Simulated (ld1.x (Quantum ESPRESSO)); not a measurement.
# Building the TM potential for Cm (Z = 96) (PBEsol, scalar-relativistic).

Input for ld1.x (Quantum ESPRESSO) 7.5:

```
&input
   title='Cm', zed=96., rel=1, dft='PBESOL', iswitch=3,
   config='[Rn] 5f7 6d1 7s0.5 7p0',
   nld=4, rlderiv=3.30, eminld=-7.0, emaxld=5.0, deld=0.02
 /
 &inputp
   pseudotype=2, tm=.true., lloc=-1, rcloc=0.90,
   nlcc=.false.,
   file_pseudopw='Cm.UPF', file_wfcaegen='ae.wfc', file_wfcncgen='nc.wfc', file_beta='beta', file_chi='chi'
 /
4
6S  1  0   2.00   0.00  1.80  1.80  0.0
6P  2  1   6.00   0.00  2.75  2.75  0.0
6D  3  2   1.00   0.00  3.05  3.05  0.0
5F  4  3   7.00   0.00  0.90  0.90  0.0
 &test
   configts(1)='5f7 6s2 6p6 6d1 7s0.5 7p0'
 /
```

Command:

```bash
ld1.x < Cm.in > Cm.out
```

Resulting log (shortened: banner, matrices, multipoles, cross overlaps and the repeated all-electron block are left out):

```
Program LD1 v.7.5
     --------------------------- All-electron run ----------------------------

     Cm
     scalar relativistic calculation

     atomic number is 96.00
     dft =PBESOL   lsd =0 sic =0 latt =0  beta=0.20 tr2=1.0E-14
     Exchange-correlation= PBESOL
                           (   1   4  10   8   0   0   0)
     mesh =1295 r(mesh) = 100.54967 a.u. xmin = -7.00 dx = 0.01250
     1 Ry =  13.60569312 eV, c = 137.03599908

     n l     nl                  e(Ry)          e(Ha)          e(eV)
     1 0     1S 1( 2.00)     -9478.0165     -4739.0083   -128954.9844
     2 0     2S 1( 2.00)     -1802.3882      -901.1941    -24522.7412
     2 1     2P 1( 6.00)     -1472.3059      -736.1530    -20031.7429
     3 0     3S 1( 2.00)      -462.0244      -231.0122     -6286.1628
     3 1     3P 1( 6.00)      -371.4183      -185.7092     -5053.4036
     4 0     4S 1( 2.00)      -121.3770       -60.6885     -1651.4178
     4 1     4P 1( 6.00)       -91.8606       -45.9303     -1249.8274
     3 2     3D 1(10.00)      -298.3879      -149.1940     -4059.7744
     5 0     5S 1( 2.00)       -28.2492       -14.1246      -384.3503
     5 1     5P 1( 6.00)       -18.9215        -9.4607      -257.4396
     4 2     4D 1(10.00)       -64.0958       -32.0479      -872.0683
     6 0     6S 1( 2.00)        -4.8649        -2.4325       -66.1910
     5 2     5D 1(10.00)        -9.6305        -4.8152      -131.0295
     4 3     4F 1(14.00)       -35.3085       -17.6543      -480.3973
     6 1     6P 1( 6.00)        -2.6481        -1.3241       -36.0295
     5 3     5F 1( 7.00)        -1.2384        -0.6192       -16.8492
     6 2     6D 1( 1.00)        -0.8157        -0.4078       -11.0980
     7 0     7S 1( 0.50)        -0.9404        -0.4702       -12.7945
     7 1     7P 1( 0.00)        -0.5757        -0.2878        -7.8323

     final scf error:  9.9E-15 reached in  33 iterations

     Etot =  -62435.531668 Ry,  -31217.765834 Ha, -849478.683848 eV

     Ekin =   75003.605686 Ry,   37501.802843 Ha, 1020476.042078 eV
     Encl = -159426.831951 Ry,  -79713.415976 Ha,-2169112.551099 eV
     Eh   =   22992.520398 Ry,   11496.260199 Ha,  312829.176659 eV
     Exc  =   -1004.825801 Ry,    -502.412900 Ha,  -13671.351485 eV

     normalization and overlap integrals

     s(1S/1S) =  1.000000  <r> =   0.0128  <r2> =    0.0002  r(max) =   0.0075
     s(2S/2S) =  1.000000  <r> =   0.0536  <r2> =    0.0034  r(max) =   0.0450
     s(2P/2P) =  1.000000  <r> =   0.0507  <r2> =    0.0031  r(max) =   0.0392
     s(3S/3S) =  1.000000  <r> =   0.1386  <r2> =    0.0220  r(max) =   0.1285
     s(3P/3P) =  1.000000  <r> =   0.1439  <r2> =    0.0241  r(max) =   0.1318
     s(4S/4S) =  1.000000  <r> =   0.2987  <r2> =    0.1006  r(max) =   0.2860
     s(4P/4P) =  1.000000  <r> =   0.3239  <r2> =    0.1190  r(max) =   0.3082
     s(3D/3D) =  1.000000  <r> =   0.1312  <r2> =    0.0201  r(max) =   0.1079
     s(5S/5S) =  1.000000  <r> =   0.6126  <r2> =    0.4194  r(max) =   0.5831
     s(5P/5P) =  1.000000  <r> =   0.6923  <r2> =    0.5377  r(max) =   0.6526
     s(4D/4D) =  1.000000  <r> =   0.3352  <r2> =    0.1291  r(max) =   0.3082
     s(6S/6S) =  1.000000  <r> =   1.3428  <r2> =    2.0143  r(max) =   1.2345
     s(5D/5D) =  1.000000  <r> =   0.8045  <r2> =    0.7346  r(max) =   0.7303
     s(4F/4F) =  1.000000  <r> =   0.3275  <r2> =    0.1250  r(max) =   0.2653
     s(6P/6P) =  1.000000  <r> =   1.6746  <r2> =    3.1553  r(max) =   1.4891
     s(5F/5F) =  1.000000  <r> =   1.2210  <r2> =    1.8284  r(max) =   0.9145
     s(6D/6D) =  1.000000  <r> =   2.6916  <r2> =    8.4050  r(max) =   2.1666
     s(7S/7S) =  1.000000  <r> =   3.4056  <r2> =   12.9597  r(max) =   3.0363
     s(7P/7P) =  1.000000  <r> =   4.5482  <r2> =   23.1229  r(max) =   4.0477

     ------------------------ End of All-electron run ------------------------

     --------------------- Generating NC pseudopotential ---------------------

      Generating local potential from pseudized AE potential:
      Matching radius rcloc =   0.9000

      Local pseudo, rcloc= 0.892 Estimated cut-off energy=    31.10 Ry

      Wfc   6S  rcut= 1.796  Using Troullier-Martins method

      Wfc   6P  rcut= 2.747  Using Troullier-Martins method

      Wfc   6D  rcut= 3.036  Using Troullier-Martins method

      Wfc   5F  rcut= 0.892  Using Troullier-Martins method

       Warning: n=2, l=0 expected 1 nodes, found 3
       Setting wfc to zero for this iteration
       (This warning will only be printed once per wavefunction)

     ------------------- End of pseudopotential generation -------------------

     Computing logarithmic derivative in   3.29340

       Warning: n=2, l=1 expected 0 nodes, found 1
       Setting wfc to zero for this iteration
       (This warning will only be printed once per wavefunction)

     Message from routine run_pseudo:
     Warning: convergence not achieved

       Warning: n=3, l=1 expected 1 nodes, found 2
       Setting wfc to zero for this iteration
       (This warning will only be printed once per wavefunction)

     Computing logarithmic derivative in   3.29340
     Computing the partial wave expansion
     R is outside the sphere for l=    0 j= 0.00
     R is outside the sphere for l=    1 j= 0.00
     R is outside the sphere for l=    2 j= 0.00
     R is outside the sphere for l=    3 j= 0.00

     ---------------------- Testing the pseudopotential ----------------------

     Cm
     scalar relativistic calculation

     atomic number is 96.00   valence charge is 18.00
     dft =PBESOL   lsd =0 sic =0 latt =0  beta=0.20 tr2=1.0E-14
     mesh =1295 r(mesh) = 100.54967 xmin = -7.00 dx = 0.01250

     n l     nl             e AE (Ry)        e PS (Ry)    De AE-PS (Ry)
     4 3     5F   1( 7.00)       -1.23840       -1.23777       -0.00063
     1 0     6S   1( 2.00)       -4.86495       -4.86495        0.00001
     2 1     6P   1( 6.00)       -2.64812       -2.64812       -0.00000
     3 2     6D   1( 1.00)       -0.81569       -0.81569        0.00000
     2 0     7S   1( 0.50)       -0.94038       -0.94038        0.00000
     3 1     7P   1( 0.00)       -0.57566       -0.57566        0.00000

     eps = 2.3E-10  iter =201

     Etot =  -62435.531668 Ry,  -31217.765834 Ha, -849478.683848 eV
     Etotps =  -186.213742 Ry,     -93.106871 Ha,   -2533.567034 eV

     Ekin =     125.462437 Ry,      62.731219 Ha,    1707.003417 eV
     Encl =    -490.532569 Ry,    -245.266284 Ha,   -6674.035599 eV
     Ehrt =     156.472644 Ry,      78.236322 Ha,    2128.918772 eV
     Ecxc =     -18.928423 Ry,      -9.464211 Ha,    -257.534314 eV
     Epseu=      41.312169 Ry,      20.656084 Ha,     562.080690 eV

     ---------------------- End of pseudopotential test ----------------------
```

A Bessel basis up to 400 Ry misses an occupied level by 0.06 Ry, so cutoffs were not judged. Note: ghost states, extra bound levels that the all-electron valence spectrum of the same l lacks: p at -361.5 eV, d at -157.8 eV (other channels not judged).

Generation and configuration tests took about 7.7 s on one core of a shared server CPU.

Transferability test of the new file with ld1.x, input:

```
&input
   title='Cm', zed=96., rel=1, dft='PBESOL', iswitch=2,
   config='[Rn] 5f7 6d1 7s0.5 7p0'
 /
 &test
   file_pseudo='Cm.UPF', nconf=8,
   configts(1)='5f7 6s2 6p6 6d1 7s0.5 7p0',
   configts(2)='5f7 6s2 6p6 6d1 7s2 7p0',
   configts(3)='5f7 6s2 6p6 6d1 7s1 7p0',
   configts(4)='5f7 6s2 6p6 6d1 7s0 7p0',
   configts(5)='5f8 6s2 6p6 6d0 7s2 7p0',
   configts(6)='5f7 6s2 6p6 6d0 7s2 7p0',
   configts(7)='5f7 6s1 6p6 6d1 7s2 7p0',
   configts(8)='5f7 6s2 6p6 6d1 7s0 7p1'
 /
```

```bash
ld1.x < Cm.test.in > Cm.test.out
```

Pseudopotential blocks of its output, shortened (energy terms left out; the distinct warnings before each block abridged to one line each):

```
     Warning: convergence not achieved
     Warning: n=2, l=0 expected 1 nodes, found 3
     Warning: n=2, l=1 expected 0 nodes, found 1
     Warning: n=3, l=1 expected 1 nodes, found 2
     ---------------------- Testing the pseudopotential ----------------------

     n l     nl             e AE (Ry)        e PS (Ry)    De AE-PS (Ry)
     4 3     5F   1( 7.00)       -1.23840       -1.23777       -0.00063
     1 0     6S   1( 2.00)       -4.86495       -4.86495        0.00001
     2 1     6P   1( 6.00)       -2.64812       -2.64812       -0.00000
     3 2     6D   1( 1.00)       -0.81569       -0.81569        0.00000
     2 0     7S   1( 0.50)       -0.94038       -0.94038        0.00000
     3 1     7P   1( 0.00)       -0.57566       -0.57566        0.00000

     eps = 4.2E-11  iter =201

     Etot =  -62435.531668 Ry,  -31217.765834 Ha, -849478.683847 eV
     Etotps =  -186.213742 Ry,     -93.106871 Ha,   -2533.567034 eV

     ---------------------- End of pseudopotential test ----------------------

          BEWARE! Errors in PS-KS equations
     Warning: n=1, l=0 expected 0 nodes, found 1
     Warning: n=3, l=2 expected 0 nodes, found 2
     Warning: n=4, l=3 expected 0 nodes, found 1
     ---------------------- Testing the pseudopotential ----------------------

     n l     nl             e AE (Ry)        e PS (Ry)    De AE-PS (Ry)
     4 3     5F   1( 7.00)       -0.50037       -0.00000       -0.50037  !
     1 0     6S   1( 2.00)       -4.12400       -0.00000       -4.12400  !
     2 1     6P   1( 6.00)       -1.90919       -0.00000       -1.90919  !
     3 2     6D   1( 1.00)       -0.14932       -0.00000       -0.14932  !
     2 0     7S   1( 2.00)       -0.33498       -0.10049       -0.23449  !
     3 1     7P   1( 0.00)       -0.07955       -0.07955        0.00000

     eps = 5.8E-15  iter = 67

     Etot =  -62436.475993 Ry,  -31218.237997 Ha, -849491.532047 eV
     Etotps =    -0.200993 Ry,      -0.100496 Ha,      -2.734643 eV
     dEtot_ae =      -0.944325 Ry
     dEtot_ps =     186.012750 Ry,   Delta E=    -186.957075 Ry

     ---------------------- End of pseudopotential test ----------------------

          Warning: convergence not achieved
     ---------------------- Testing the pseudopotential ----------------------

     n l     nl             e AE (Ry)        e PS (Ry)    De AE-PS (Ry)
     4 3     5F   1( 7.00)       -0.97332       -1.23777        0.26444  !
     1 0     6S   1( 2.00)       -4.59854       -4.86495        0.26641  !
     2 1     6P   1( 6.00)       -2.38313       -2.64812        0.26499  !
     3 2     6D   1( 1.00)       -0.57819       -0.81569        0.23750  !
     2 0     7S   1( 1.00)       -0.72878       -0.72878        0.00000
     3 1     7P   1( 0.00)       -0.39938       -0.39938        0.00000

     eps = 3.5E-11  iter =201

     Etot =  -62435.948403 Ry,  -31217.974202 Ha, -849484.353818 eV
     Etotps =  -186.472334 Ry,     -93.236167 Ha,   -2537.085351 eV
     dEtot_ae =      -0.416735 Ry
     dEtot_ps =      -0.258592 Ry,   Delta E=      -0.158144 Ry

     ---------------------- End of pseudopotential test ----------------------

          Warning: convergence not achieved
     ---------------------- Testing the pseudopotential ----------------------

     n l     nl             e AE (Ry)        e PS (Ry)    De AE-PS (Ry)
     4 3     5F   1( 7.00)       -1.51942       -1.23777       -0.28165  !
     1 0     6S   1( 2.00)       -5.14766       -4.86495       -0.28271  !
     2 1     6P   1( 6.00)       -2.92835       -2.64812       -0.28023  !
     3 2     6D   1( 1.00)       -1.06583       -0.81569       -0.25014  !
     2 0     7S   1( 0.00)       -1.16038       -1.16038        0.00000
     3 1     7P   1( 0.00)       -0.76060       -0.76060        0.00000

     eps = 1.9E-12  iter =201

     Etot =  -62435.007172 Ry,  -31217.503586 Ha, -849471.547716 eV
     Etotps =  -185.743553 Ry,     -92.871777 Ha,   -2527.169785 eV
     dEtot_ae =       0.524496 Ry
     dEtot_ps =       0.470189 Ry,   Delta E=       0.054307 Ry

     ---------------------- End of pseudopotential test ----------------------

          BEWARE! Errors in PS-KS equations
     ---------------------- Testing the pseudopotential ----------------------

     n l     nl             e AE (Ry)        e PS (Ry)    De AE-PS (Ry)
     4 3     5F   1( 8.00)       -0.22714       -0.00000       -0.22714  !
     1 0     6S   1( 2.00)       -3.87403       -0.00000       -3.87403  !
     2 1     6P   1( 6.00)       -1.71635       -0.00000       -1.71635  !
     3 2     6D   1( 0.00)       -0.07780       -0.07780        0.00000
     2 0     7S   1( 2.00)       -0.28935       -0.00781       -0.28154  !
     3 1     7P   1( 0.00)       -0.06491       -0.06491        0.00000

     eps = 4.1E-15  iter = 73

     Etot =  -62436.728500 Ry,  -31218.364250 Ha, -849494.967579 eV
     Etotps =    -0.015625 Ry,      -0.007812 Ha,      -0.212589 eV
     dEtot_ae =      -1.196832 Ry
     dEtot_ps =     186.198117 Ry,   Delta E=    -187.394950 Ry

     ---------------------- End of pseudopotential test ----------------------

          Warning: convergence not achieved
     ---------------------- Testing the pseudopotential ----------------------

     n l     nl             e AE (Ry)        e PS (Ry)    De AE-PS (Ry)
     4 3     5F   1( 7.00)       -1.07381       -1.95299        0.87918  !
     1 0     6S   1( 2.00)       -4.70284       -5.58940        0.88655  !
     2 1     6P   1( 6.00)       -2.47852       -3.35462        0.87610  !
     3 2     6D   1( 0.00)       -0.64210       -0.64210        0.00000
     2 0     7S   1( 2.00)       -0.77627       -0.77627        0.00000
     3 1     7P   1( 0.00)       -0.42923       -0.42923        0.00000

     eps = 6.4E-11  iter =201

     Etot =  -62436.090786 Ry,  -31218.045393 Ha, -849486.291037 eV
     Etotps =  -186.181936 Ry,     -93.090968 Ha,   -2533.134285 eV
     dEtot_ae =      -0.559118 Ry
     dEtot_ps =       0.031806 Ry,   Delta E=      -0.590925 Ry

     ---------------------- End of pseudopotential test ----------------------

          BEWARE! Errors in PS-KS equations
     ---------------------- Testing the pseudopotential ----------------------

     n l     nl             e AE (Ry)        e PS (Ry)    De AE-PS (Ry)
     4 3     5F   1( 7.00)       -1.33028       -0.63438       -0.69590  !
     1 0     6S   1( 1.00)       -4.94005       -4.23478       -0.70527  !
     2 1     6P   1( 6.00)       -2.66617       -1.97776       -0.68841  !
     3 2     6D   1( 1.00)       -0.73460       -0.14576       -0.58884  !
     2 0     7S   1( 2.00)       -0.82551       -0.82551        0.00000
     3 1     7P   1( 0.00)       -0.45065       -0.45065        0.00000

     eps = 3.9E-15  iter = 19

     Etot =  -62431.961486 Ry,  -31215.980743 Ha, -849430.109049 eV
     Etotps =   -22.338799 Ry,     -11.169399 Ha,    -303.934843 eV
     dEtot_ae =       3.570182 Ry
     dEtot_ps =     163.874943 Ry,   Delta E=    -160.304762 Ry

     ---------------------- End of pseudopotential test ----------------------

          Warning: convergence not achieved
     ---------------------- Testing the pseudopotential ----------------------

     n l     nl             e AE (Ry)        e PS (Ry)    De AE-PS (Ry)
     4 3     5F   1( 7.00)       -1.08579       -1.23777        0.15198  !
     1 0     6S   1( 2.00)       -4.71339       -4.86495        0.15157  !
     2 1     6P   1( 6.00)       -2.49525       -2.64812        0.15286  !
     3 2     6D   1( 1.00)       -0.66275       -0.81569        0.15294  !
     2 0     7S   1( 0.00)       -0.79500       -0.79500        0.00000
     3 1     7P   1( 1.00)       -0.46029       -0.46029        0.00000

     eps = 9.3E-12  iter =201

     Etot =  -62435.616402 Ry,  -31217.808201 Ha, -849479.836706 eV
     Etotps =  -186.203845 Ry,     -93.101923 Ha,   -2533.432379 eV
     dEtot_ae =      -0.084734 Ry
     dEtot_ps =       0.009897 Ry,   Delta E=      -0.094631 Ry

     ---------------------- End of pseudopotential test ----------------------
```
